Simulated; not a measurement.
Values are calculated unless marked as measured or tabulated.
The nickel ion Ni4+, 24 electrons, occupied as [Ne] 3s1.5 3p6 3d6 4p0.5 (fractional occupations, a model configuration). Code: a radial shooting solver on a logarithmic mesh with Libxc functionals. Model: scalar-relativistic Kohn-Sham, PBE, spin-polarised, spherical densities, finite nucleus; open shells are filled with parallel spins first; Fermi nuclear charge, rms radius 3.7757 fm.

Unscreened Slater integrals over Kohn-Sham orbitals (cm^-1). They are taken over the spin-up orbitals. Empty in this configuration: 4s.

integral,value
"F0(4p,4p)",92204
"F2(4p,4p)",49247
"F0(4p,3d)",117360
"F2(4p,3d)",29565
"G1(4p,3d)",10928
"G3(4p,3d)",10115
"F0(4p,3p)",118450
"F2(4p,3p)",27488
"G0(4p,3p)",7304.1
"G2(4p,3p)",8622.4
"F0(4p,3s)",118850
"G1(4p,3s)",8347.9
"F0(4p,4s)",97066
"G1(4p,4s)",65682
"F0(3d,3d)",247760
"F2(3d,3d)",118310
"F4(3d,3d)",74361
"F0(3d,3p)",254900
"F2(3d,3p)",122890
"G1(3d,3p)",150430
"G3(3d,3p)",92697
"F0(3d,3s)",258990
"G2(3d,3s)",115320
"F0(3d,4s)",128900
"G2(3d,4s)",13994
"F0(3p,3p)",264570
"F2(3p,3p)",132990
"F0(3p,3s)",268720
"G1(3p,3s)",178310
"F0(3p,4s)",130240
"G1(3p,4s)",10354
"F0(3s,3s)",273280
"F0(3s,4s)",130750
"G0(3s,4s)",7577.3
"F0(4s,4s)",103040

Derived for the open shells (J is the average intra-shell exchange parameter used in DFT+U). 3d: Racah B = F2/49 - 5 F4/441 = 1571 cm^-1, C = 35 F4/441 = 5902 cm^-1, C/B = 3.76, F4/F2 = 0.629, J = (F2 + F4)/14 = 13760 cm^-1. 4p: J = F2/5 = 9849 cm^-1.

Cost: the calculation behind this took 0.24 s of wall time on one thread (processor not recorded).
